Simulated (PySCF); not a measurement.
# Partial charges of `C=C(C)O[SiH-]COC`

Species: C5H11O2Si (charge -1).
Z-matrix (Å and degrees, GFN2-xTB geometry), rows numbered from 1:
```
C 
C   1  1.3340
C   2  1.5128  1  121.42
O   2  1.3196  1  123.95  3  -177.86
Si  4  1.7394  2  125.44  1  -101.40
C   5  1.9332  4  102.17  2    77.51
O   6  1.4423  5  112.27  4   156.06
C   7  1.3889  6  111.84  5    50.49
H   1  1.0769  2  121.18  3  -179.55
H   1  1.0787  2  121.73  3    -0.33
H   3  1.0888  2  108.50  1   126.77
H   3  1.0909  2  109.51  1  -116.06
H   3  1.0885  2  111.70  1     5.39
H   5  1.5262  4  100.02  2   -22.62
H   6  1.0950  5  110.91  4    40.31
H   6  1.1118  5  114.94  4   -81.11
H   8  1.0974  7  110.66  6   -60.62
H   8  1.0931  7  107.31  6   178.90
H   8  1.1017  7  111.46  6    59.69
```

Density: PBE0/pcSseg-1 (PySCF); schemes: Mulliken, IAO, Hirshfeld and ESP-fitted. Isolated species at its GFN2-xTB geometry (one conformer only). The pcSseg-1 basis has no diffuse functions, a weakness for an anion. The HOMO energy is positive at this level (+0.19 eV), so the outermost electrons may be held by the finite basis alone.

Problem. What partial charge does each atom carry?

Solution. In e:

| atom | environment | Mulliken | IAO | Hirshfeld | ESP-fitted |
| --- | --- | --- | --- | --- | --- |
| C1 | terminal =CH2 carbon | -0.244 | -0.468 | -0.201 | -0.774 |
| C2 | vinylic carbon bearing oxygen | +0.072 | +0.256 | +0.080 | +0.407 |
| C3 | allylic carbon | -0.220 | -0.441 | -0.136 | -0.449 |
| O4 | silyl ether oxygen | -0.631 | -0.572 | -0.231 | -0.118 |
| Si5 | silicon bonded to C, O and H | +0.223 | +0.158 | -0.123 | -0.942 |
| C6 | sp3 carbon bound to oxygen | -0.239 | -0.329 | -0.130 | +0.595 |
| O7 | ether oxygen | -0.529 | -0.409 | -0.181 | -0.609 |
| C8 | methoxy carbon | -0.020 | -0.191 | -0.064 | +0.251 |
| H9 | vinylic hydrogen | +0.082 | +0.134 | +0.018 | +0.188 |
| H10 | vinylic hydrogen | +0.063 | +0.117 | +0.010 | +0.210 |
| H11 | methyl hydrogen | +0.129 | +0.156 | +0.032 | +0.159 |
| H12 | methyl hydrogen | +0.101 | +0.137 | +0.030 | +0.116 |
| H13 | methyl hydrogen | +0.079 | +0.123 | +0.028 | +0.093 |
| H14 | Si–H hydrogen | -0.245 | -0.217 | -0.172 | +0.027 |
| H15 | methylene hydrogen | +0.086 | +0.126 | +0.011 | -0.001 |
| H16 | methylene hydrogen | +0.069 | +0.081 | -0.011 | -0.118 |
| H17 | methyl hydrogen | +0.103 | +0.126 | +0.006 | -0.011 |
| H18 | methyl hydrogen | +0.072 | +0.120 | +0.023 | +0.002 |
| H19 | methyl hydrogen | +0.050 | +0.093 | +0.013 | -0.027 |

Mean size of the charges over all atoms: ESP-fitted 0.268 e, IAO 0.224 e, Mulliken 0.171 e, Hirshfeld 0.079 e. Each set sums to the total charge, -1, to within 0.001 e. The IAO scheme counts the electrons in orthogonalised intrinsic atomic orbitals, a minimal basis polarised so that it spans the occupied orbitals exactly. The Mulliken scheme gives each basis function's population to the atom it is centred on and halves the overlap population of two atoms between them.

Lowest charge. The schemes don't all agree: Mulliken O4 (-0.631); IAO O4 (-0.572); Hirshfeld O4 (-0.231); ESP-fitted Si5 (-0.942).

Highest charge. The schemes don't all agree: Mulliken Si5 (+0.223); IAO C2 (+0.256); Hirshfeld C2 (+0.080); ESP-fitted C6 (+0.595).

Problem. Sum the charges by element, for elements with more than one atom.

Solution. 
| element | atoms | Mulliken | IAO | Hirshfeld | ESP-fitted |
| --- | --- | --- | --- | --- | --- |
| C | 5 | -0.651 | -1.174 | -0.452 | +0.030 |
| O | 2 | -1.160 | -0.981 | -0.412 | -0.728 |
| H | 11 | +0.588 | +0.996 | -0.013 | +0.639 |

Problem. How closely do the schemes follow one another over all atoms?

Solution. Correlation coefficient and root-mean-square difference: Mulliken with IAO 0.92, 0.105 e; IAO with Hirshfeld 0.91, 0.180 e; Mulliken with Hirshfeld 0.82, 0.159 e; Hirshfeld with ESP-fitted 0.54, 0.338 e; IAO with ESP-fitted 0.33, 0.384 e; Mulliken with ESP-fitted 0.22, 0.398 e.

Problem. How many electrons does the IAO scheme count on C3?

Solution. Z − q = 6 − (-0.441) = 6.441.

Timing: the PBE0/pcSseg-1 NMR shielding run behind this (19 atoms in its input) took 36 s of wall time on one thread of AMD EPYC 7R43, with a peak memory of 0.94 GiB. The host was shared, so the time is rough.
